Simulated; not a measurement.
`C[N]=[Mo]([OH])([F])([Cl])[Cl]` + HCl → `C[N]=[Mo]([F])([Cl])([Cl])[Cl]` + H₂O at 500 K and 1 bar (ligand exchange at a Mo–O bond).

Calculated with an electronic-structure code (gas phase, PBE0-D4/def2-TZVP geometries, no zero-point term in ΔE). CCSD(T)/CBS adds triple-zeta CCSD(T) − MP2 to the extrapolated MP2 energy (def2 sets, frozen cores). This one scheme is used for every species. def2 core potentials past Kr. For Mo outer-core shells are correlated without core-valence functions, which leaves a few kJ/mol of doubt a bond. Each species was taken in one conformer, which may not be the lowest.

```
                         species  CCSD(T)/CBS energy (Eh)  H − E (kJ/mol)  S (J/(mol·K))
`C[N]=[Mo]([OH])([F])([Cl])[Cl]`              -1257.97788           223.7          504.0
                             HCl               -460.38127            32.5          201.9
`C[N]=[Mo]([F])([Cl])([Cl])[Cl]`              -1641.99582           188.9          521.0
                             H₂O                -76.37941            73.2          206.3
```

H − E and S are ideal-gas, rigid-rotor, harmonic terms from PBE0-D4/def2-TZVP, for one conformer and one mirror image of each species. 1 Eh = 2625.50 kJ/mol, R = 8.31446 J/(mol·K).

Task: By hand: ΔE, ΔH, ΔS and ΔG.

Result: ΔE = (-1641.99582) + (-76.37941) − (-1257.97788) − (-460.38127) = -0.01608 Eh = -42.2 kJ/mol. Δ(H − E) = 188.9 + 73.2 − 223.7 − 32.5 = 5.9, so ΔH = -36.3 kJ/mol. ΔS = 521.0 + 206.3 − 504.0 − 201.9 = 21.4 J/(mol·K). ΔG = -36.3 − 500 × (21.4)/1000 = -47.0 kJ/mol.

Task: By hand: the equilibrium constant, and the temperature at which ΔG would vanish if ΔH and ΔS stayed fixed.

Result: log₁₀ K = −ΔG/(RT ln 10) = 4.9. ΔH and −TΔS have one sign here, so there is no such temperature.

ΔH outweighs TΔS. A doubt of 5 kJ/mol in ΔE shifts log₁₀ K by 0.5 here. Other conformers and mirror images would add mixing entropy, several J/(mol·K) or more a flexible species. Modes under 60 cm⁻¹, often nearly free rotors, make the harmonic entropy too high. These are equilibria of isolated gas molecules and say nothing of rates. Largest T1 diagnostic: 0.021 (customary marks: 0.02 for closed shells, 0.045 for open ones).

Wall times of runs on species here (2 to 11 atoms): PBE0-D4/def2-TZVP relaxation (4 runs), 0.65 to 72 s each on 2 threads, plus one NVIDIA H100 GPU for 2 of the runs; PBE0-D4/def2-TZVP vibrational analysis (4 runs), 0.8 s to 2.1 min each on 2 threads, plus one NVIDIA H100 GPU for 2 of the runs. The processor was AMD EPYC 7R13 (where recorded). Some hosts and some GPUs were shared, so the times are rough. The program was a development build.
